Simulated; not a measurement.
Compare A (`C[SiH2][SiH2]CF`) with its isomer B (`C[SiH2][SiH](C)F`).

Program: an electronic-structure code. Geometries: PBE0-D4/def2-TZVP. ΔE: electronic, gas phase. CCSD(T)/CBS adds triple-zeta CCSD(T) − MP2 to the extrapolated MP2 energy (def2 sets, frozen cores). DFT in def2-TZVPP. B3LYP here is the variant with VWN-RPA as its local correlation; programs differ in this. One conformer a species, not always the lowest.

Question: Which is lower in electronic energy at CCSD(T)/CBS, and by how much? (Estimate.)

Answer: Computed: B, by 246.7 kJ/mol.

Question: Give E(B) − E(A) in kJ/mol with LDA (SPW92), BLYP-D4, HF/def2-TZVPP, B3LYP-D4, MP2/def2-TZVPP, B3LYP, B2PLYP. (An estimate is asked.)

Answer: Computed: LDA (SPW92) -230.2, BLYP-D4 -230.7, HF/def2-TZVPP -245.7, B3LYP-D4 -236.9, MP2/def2-TZVPP -253.5, B3LYP -238.1, B2PLYP -244.1. None reverses the order clearly.

Question: Does the order hold for the free energy at 298.15 K (harmonic terms from PBE0-D4)? (An estimate is asked.)

Answer: the program gave: Yes: G(B) − G(A) = -241.8 kJ/mol, for one conformer each. Modes under 60 cm⁻¹, often nearly free rotors, make the harmonic entropy too high.

Largest T1 diagnostic: 0.012.

At CCSD(T), def2-SVP lies +29.4 kJ/mol from the extrapolated value and def2-TZVPP +5.0 kJ/mol. From BLYP to BHLYP (50 % exact exchange), in def2-TZVPP and without D4, E(B) − E(A) moves by −12.9 kJ/mol.

Wall-clock times of runs on species here (14 atoms): BLYP-D4/def2-TZVPP single point (2 runs), 1.2 to 2.9 s each; B3LYP-D4/def2-TZVPP single point (2 runs), 3.1 to 7 s each; PBE0-D4/def2-TZVP relaxation (2 runs), 13 to 58 s each; CCSD(T)/def2-TZVPP single point (2 runs), 4.3 to 15 min each. They ran on 4 threads of AMD EPYC 9R45 or Arm Neoverse V1. The hosts were shared with other jobs. The program was a development build.
